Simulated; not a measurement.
Born–Oppenheimer molecular dynamics of BBrHO (4 atoms, charge 1, multiplicity 1). It starts from a relaxed structure.

All numbers below come from UKS PBE0-D4/def2-SVP.

| Item | Value |
| --- | --- |
| ensemble | NVT, Langevin thermostat |
| time step | 0.5 fs |
| steps asked | 300 |
| set temperature | 1500 K |
| friction | 0.005 /fs |
| seed | 5854 |

Frames 2.5 fs apart, positions in Å, forces in eV/Å.

Velocities at 60.0 fs (Å/ps):

```
O -8.26 -15.49 -5.10
B 0.85 0.50 2.69
Br -2.28 -1.58 1.84
H 26.07 13.53 -44.87
```

```xyz
4
Properties=species:S:1:pos:R:3:forces:R:3 time_fs=60.0 energy_less_start_eV=0.156 T=924
O -0.716 0.489 -0.462 0.81 -2.16 0.06
B -0.425 -0.624 0.038 0.80 -0.66 -0.70
Br 0.310 -2.255 0.261 -0.53 0.75 0.17
H -1.140 1.286 -0.239 -1.08 2.07 0.47
4
Properties=species:S:1:pos:R:3:forces:R:3 time_fs=62.5 energy_less_start_eV=0.124 T=886
O -0.735 0.450 -0.472 -0.86 1.91 0.24
B -0.418 -0.624 0.046 0.95 -1.58 -0.29
Br 0.305 -2.258 0.267 -0.43 0.60 0.24
H -1.092 1.363 -0.328 0.34 -0.92 -0.19
4
Properties=species:S:1:pos:R:3:forces:R:3 time_fs=65.0 energy_less_start_eV=0.153 T=850
O -0.758 0.419 -0.479 -0.94 2.81 0.13
B -0.407 -0.632 0.058 0.79 -1.36 -0.35
Br 0.300 -2.262 0.272 -0.27 0.31 0.33
H -1.014 1.393 -0.415 0.42 -1.75 -0.11
4
Properties=species:S:1:pos:R:3:forces:R:3 time_fs=67.5 energy_less_start_eV=0.131 T=1018
O -0.785 0.396 -0.489 0.08 -1.33 0.50
B -0.392 -0.648 0.064 0.19 0.05 -0.93
Br 0.293 -2.265 0.279 -0.03 -0.18 0.42
H -0.900 1.331 -0.502 -0.24 1.47 0.01
4
Properties=species:S:1:pos:R:3:forces:R:3 time_fs=70.0 energy_less_start_eV=0.145 T=976
O -0.812 0.373 -0.499 0.22 -1.27 0.90
B -0.374 -0.664 0.069 -0.42 1.35 -1.45
Br 0.286 -2.270 0.285 0.23 -0.74 0.53
H -0.782 1.325 -0.590 -0.03 0.66 0.02
4
Properties=species:S:1:pos:R:3:forces:R:3 time_fs=72.5 energy_less_start_eV=0.259 T=803
O -0.830 0.344 -0.506 0.55 2.47 0.28
B -0.359 -0.671 0.070 -0.45 1.20 -1.36
Br 0.278 -2.278 0.292 0.37 -0.99 0.60
H -0.668 1.358 -0.654 -0.46 -2.68 0.48
4
Properties=species:S:1:pos:R:3:forces:R:3 time_fs=75.0 energy_less_start_eV=0.179 T=1169
O -0.848 0.318 -0.509 0.19 1.92 -0.01
B -0.346 -0.670 0.058 -0.13 0.02 -0.84
Br 0.268 -2.285 0.299 0.38 -0.90 0.60
H -0.585 1.258 -0.704 -0.44 -1.04 0.24
4
Properties=species:S:1:pos:R:3:forces:R:3 time_fs=77.5 energy_less_start_eV=0.283 T=1005
O -0.869 0.291 -0.517 -1.45 -0.86 0.46
B -0.333 -0.668 0.040 0.25 -1.43 -0.18
Br 0.259 -2.292 0.308 0.37 -0.70 0.58
H -0.527 1.116 -0.741 0.82 2.99 -0.86
4
Properties=species:S:1:pos:R:3:forces:R:3 time_fs=80.0 energy_less_start_eV=0.261 T=943
O -0.891 0.265 -0.524 0.09 3.09 -0.82
B -0.317 -0.676 0.026 0.24 -1.60 0.00
Br 0.252 -2.298 0.321 0.49 -0.85 0.61
H -0.439 1.102 -0.823 -0.82 -0.64 0.20
4
Properties=species:S:1:pos:R:3:forces:R:3 time_fs=82.5 energy_less_start_eV=0.341 T=682
O -0.914 0.250 -0.539 1.43 3.10 -0.83
B -0.304 -0.690 0.015 -0.52 -0.38 -0.54
Br 0.246 -2.303 0.335 0.64 -1.16 0.68
H -0.382 1.062 -0.896 -1.55 -1.57 0.69
4
Properties=species:S:1:pos:R:3:forces:R:3 time_fs=85.0 energy_less_start_eV=0.319 T=706
O -0.927 0.250 -0.555 0.04 -0.88 1.10
B -0.292 -0.695 0.001 -1.14 0.19 -0.85
Br 0.240 -2.309 0.346 0.63 -1.05 0.65
H -0.411 0.944 -0.934 0.47 1.74 -0.91
4
Properties=species:S:1:pos:R:3:forces:R:3 time_fs=87.5 energy_less_start_eV=0.326 T=629
O -0.942 0.247 -0.565 0.19 -1.31 1.43
B -0.288 -0.699 -0.017 -1.36 0.34 -0.89
Br 0.233 -2.315 0.357 0.59 -0.86 0.60
H -0.432 0.894 -1.018 0.58 1.82 -1.14
```

Of the whole run (150 fs, mean temperature of the second half 1139 K): The mean temperature of the second half is 24 % below the set value. A run of 0.15 ps of so small a system gives no equilibrium averages. Limits of this set-up: the dipole of an ion depends on the origin.

The run took 13 min on 1 thread of Arm Neoverse V2 (shared host), peak memory 0.15 GiB.
